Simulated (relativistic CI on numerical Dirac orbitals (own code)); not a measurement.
# Slater and spin-orbit integrals, Fl⁶⁰⁺

Method of calculation: Dirac-Coulomb-Breit CI, orbitals from a KLI potential per configuration, QED by a radiative potential, unscaled Slater integrals (own radial code, finite nucleus).

Slater integrals F^k, G^k are unscaled and averaged over j, outside the closed core [Ar] 3d10 4d10; ζ comes from projecting the Hamiltonian with its Breit term on Σ l·s of the shell.

- 4s2.4p6.4f8: F^2(4f,4f) = 473320, F^4(4f,4f) = 310750, F^6(4f,4f) = 228000, ζ(4f) = 105190 cm⁻¹; <r>(4f) = 0.2253, <r^2>(4f) = 0.05755 (bohr units).
- 4s2.4p6.4f7.5s: F^2(4f,4f) = 475560, F^4(4f,4f) = 312300, F^6(4f,4f) = 229170, ζ(4f) = 106370, G^3(4f,5s) = 68640 cm⁻¹; <r>(4f) = 0.2244, <r^2>(4f) = 0.05708, <r>(5s) = 0.3855, <r^2>(5s) = 0.1664 (bohr units).
- 4s2.4p5.4f9: ζ(4p) = 4.8814e+06, F^2(4f,4f) = 472850, F^4(4f,4f) = 310420, F^6(4f,4f) = 227750, F^2(4p,4f) = 424830, G^2(4p,4f) = 335160, G^4(4p,4f) = 245930, ζ(4f) = 104470 cm⁻¹; <r>(4p) = 0.2362, <r^2>(4p) = 0.06387, <r>(4f) = 0.2254, <r^2>(4f) = 0.05765 (bohr units).

Averages of the first 5 configurations, taken without configuration mixing, which lowers the lowest level and can move excited configurations by several eV; other configurations of the list can lie among them:

| Configuration | Parity | States | Average energy above the lowest level (eV) |
| --- | --- | --- | --- |
| 4s2.4p6.4f8 | even | 3003 | 132.1 |
| 4s2.4p6.4f7.5s | odd | 6864 | 738.7 |
| 4s2.4p5.4f9 | even | 12012 | 1464.3 |
| 4s.4p6.4f9 | odd | 4004 | 2321.2 |
| 4p6.4f9.5s | odd | 4004 | 5125.4 |

Timing: the run behind this took 2.4 s on one thread (processor not recorded).
